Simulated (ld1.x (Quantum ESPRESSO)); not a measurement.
Scattering properties, ultrasoft potential for Fe (Z = 26)

| Property | Result |
| --- | --- |
| Element | iron (Fe) |
| Generator | ld1.x (Quantum ESPRESSO) 7.5 |
| Type | ultrasoft |
| Functional | PBE |
| Relativity | fully relativistic |
| Frozen core | [Ne] |
| Valence charge | 16 |
| Reference configuration | 3s2 3p6 3d6 4s0 4p0 (charge +2) |
| Partial waves | 3s (bound): rcut 1.20, rcutus 1.40 bohr; 4s (bound, empty): rcut 1.20, rcutus 1.40 bohr; 3p (bound): rcut 1.15, rcutus 1.40 bohr; 4p (bound, empty): rcut 1.15, rcutus 1.40 bohr; 3d (bound): rcut 0.85, rcutus 0.90 bohr; 3d channel at -1.15 Ry: rcut 0.85, rcutus 0.90 bohr |
| Local potential | all-electron potential smoothed inside 1.20 bohr (lloc = -1) |
| Core correction | none |
| Augmentation charge | PSQ, inside the norm-conserving radii |

Open shells are filled in proportion to 2j + 1 (rel_dist='average').

The phase is arctan(r·u′/u) with u = r·R(r), unwrapped; energies in Ry, scanned from -10 to 5 Ry. A pole is an energy at which the radial function vanishes at the test radius. The pseudo phase is shifted by a multiple of π to meet the all-electron one at the reference energy, and phase errors are pseudo minus all-electron; the curves can meet again beyond the range given. Levels narrower than the energy grid can be missing from the lists of poles.

For each channel, where are the poles, and over which energies does the pseudopotential scatter like the atom?

```json
{"channel": "s", "radius (bohr)": "1.55", "reference energy (Ry)": "-1.48", "poles, all-electron": "-7.73", "poles, pseudo": "-7.73", "unbroken range about the reference energy with phases within 0.05 rad": "the whole range", "phase error 1 Ry above the reference energy (rad)": "+0.000"}
{"channel": "p1/2", "radius (bohr)": "1.55", "reference energy (Ry)": "-1.06", "poles, all-electron": "-5.13", "poles, pseudo": "-5.14, 3.85", "unbroken range about the reference energy with phases within 0.05 rad": "below 0.7", "phase error 1 Ry above the reference energy (rad)": "-0.007"}
{"channel": "p3/2", "radius (bohr)": "1.55", "reference energy (Ry)": "-1.05", "poles, all-electron": "-4.99", "poles, pseudo": "-5.00, 3.62", "unbroken range about the reference energy with phases within 0.05 rad": "below 0.7", "phase error 1 Ry above the reference energy (rad)": "-0.007"}
{"channel": "d3/2", "radius (bohr)": "1.55", "reference energy (Ry)": "-1.90", "poles, all-electron": "-0.73", "poles, pseudo": "-0.73", "unbroken range about the reference energy with phases within 0.05 rad": "the whole range", "phase error 1 Ry above the reference energy (rad)": "-0.000"}
{"channel": "d5/2", "radius (bohr)": "1.55", "reference energy (Ry)": "-1.89", "poles, all-electron": "-0.71", "poles, pseudo": "-0.71", "unbroken range about the reference energy with phases within 0.05 rad": "the whole range", "phase error 1 Ry above the reference energy (rad)": "-0.000"}
```

The ghost test of this file was not conclusive. Its overlap operator is not positive definite in a basis up to 400 Ry (lowest eigenvalue p1/2 -0.19, p3/2 -0.28), so the file is unfit for use: the generalised eigenproblem breaks down once the basis is large enough, and its test numbers describe a broken file.

Phases in the p3/2 channel:

| E (Ry) | all-electron | pseudo |
| --- | --- | --- |
| -10.00 | 1.298 | 1.280 |
| -9.76 | 1.291 | 1.272 |
| -9.52 | 1.282 | 1.264 |
| -9.28 | 1.272 | 1.254 |
| -9.04 | 1.261 | 1.242 |
| -8.80 | 1.248 | 1.229 |
| -8.56 | 1.234 | 1.214 |
| -8.32 | 1.216 | 1.195 |
| -8.08 | 1.194 | 1.173 |
| -7.84 | 1.167 | 1.145 |
| -7.60 | 1.132 | 1.109 |
| -7.36 | 1.084 | 1.059 |
| -7.12 | 1.014 | 0.987 |
| -6.88 | 0.904 | 0.873 |
| -6.64 | 0.708 | 0.671 |
| -6.40 | 0.311 | 0.271 |
| -6.16 | -0.384 | -0.405 |
| -5.92 | -0.973 | -0.975 |
| -5.68 | -1.269 | -1.269 |
| -5.44 | -1.423 | -1.425 |
| -5.20 | -1.515 | -1.518 |
| -4.96 | -1.576 | -1.580 |
| -4.72 | -1.621 | -1.625 |
| -4.48 | -1.655 | -1.659 |
| -4.24 | -1.682 | -1.687 |
| -4.00 | -1.705 | -1.711 |
| -3.76 | -1.726 | -1.731 |
| -3.52 | -1.744 | -1.749 |
| -3.28 | -1.761 | -1.766 |
| -3.04 | -1.777 | -1.781 |
| -2.80 | -1.793 | -1.796 |
| -2.56 | -1.808 | -1.811 |
| -2.32 | -1.823 | -1.826 |
| -2.08 | -1.839 | -1.840 |
| -1.84 | -1.854 | -1.856 |
| -1.60 | -1.871 | -1.871 |
| -1.36 | -1.888 | -1.888 |
| -1.12 | -1.906 | -1.906 |
| -0.88 | -1.926 | -1.926 |
| -0.64 | -1.947 | -1.948 |
| -0.40 | -1.970 | -1.972 |
| -0.16 | -1.995 | -2.001 |
| 0.08 | -2.024 | -2.034 |
| 0.32 | -2.056 | -2.075 |
| 0.56 | -2.092 | -2.126 |
| 0.80 | -2.133 | -2.192 |
| 1.04 | -2.181 | -2.282 |
| 1.28 | -2.236 | -2.410 |
| 1.52 | -2.302 | -2.605 |
| 1.76 | -2.380 | -2.909 |
| 2.00 | -2.474 | -3.338 |
| 2.24 | -2.585 | -3.789 |
| 2.48 | -2.718 | -4.128 |
| 2.72 | -2.872 | -4.349 |
| 2.96 | -3.044 | -4.493 |
| 3.20 | -3.228 | -4.593 |
| 3.44 | -3.411 | -4.667 |
| 3.68 | -3.583 | -4.724 |
| 3.92 | -3.735 | -4.771 |
| 4.16 | -3.866 | -4.811 |
| 4.40 | -3.976 | -4.845 |
| 4.64 | -4.068 | -4.876 |
| 4.88 | -4.145 | -4.904 |

Timing: the calculation behind this needed 2.4 s (wall time) on one thread (processor not recorded).
